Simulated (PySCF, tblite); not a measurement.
Isomers of C4H11NS2Si, one GFN2-xTB conformer each. Single-point energies are computed at PBE0/pcSseg-1 (PySCF, gas phase, no added dispersion term), electronic only.

Question: Rank them by PBE0/pcSseg-1 energy, lowest first (kJ/mol).
A. `[CH2:1]=[CH:2][S:3][Si@@H:4]([NH:5][CH3:6])[S:7][CH3:8]` with C1–C2–S3–Si4 175°, C2–S3–Si4–N5 52°, S3–Si4–N5–C6 -178°, S3–Si4–S7–C8 42°
B. `[CH2:1]=[CH:2][S:3][Si@@H:4]([SH:5])[N:6]([CH3:7])[CH3:8]` with C1–C2–S3–Si4 6°, C2–S3–Si4–S5 55°, S3–Si4–S5–H 17°, S3–Si4–N6–C7 40°

Answer: A (0.0), B (20.5).

As drawn, the lower has an N–H bond, which the higher lacks; the higher has an S–H bond, which the lower lacks. GFN2-xTB itself gives, in the same order: 34.2, 0.0. GFN2-xTB puts C=CS[Si@@H](S)N(C)C lowest instead.

Question: Which frontier levels, dipoles and rotational constants go with these structures?

Answer: 
```
             SMILES  HOMO (eV, PBE0/pcSseg-1)  LUMO (eV)  dipole (D)       A, B, C (MHz)
  C=CS[Si@@H](NC)SC                     -6.54      -0.12        1.12  1463, 825.6, 549.0
C=CS[Si@@H](S)N(C)C                     -6.58      -0.12        0.95  1671, 897.4, 625.4
```

Question: What happens when harmonic zero-point energies from GFN2-xTB frequencies are added?

Answer: 
```
             SMILES  ZPE (kJ/mol)  electronic (kJ/mol)  with ZPE (kJ/mol)
  C=CS[Si@@H](NC)SC         377.4                  0.0                0.0
C=CS[Si@@H](S)N(C)C         372.6                 20.5               15.7
```

The zero-point energies span 4.8 kJ/mol. The order is unchanged.

Wall time of the runs with 19 atoms in the input: PBE0/pcSseg-1 NMR shielding in PySCF (2 runs), 79 s to 1.7 min each. They ran on one thread of Arm Neoverse N1 or Intel Xeon at 2.5 GHz. The hosts were shared, so the times are rough.
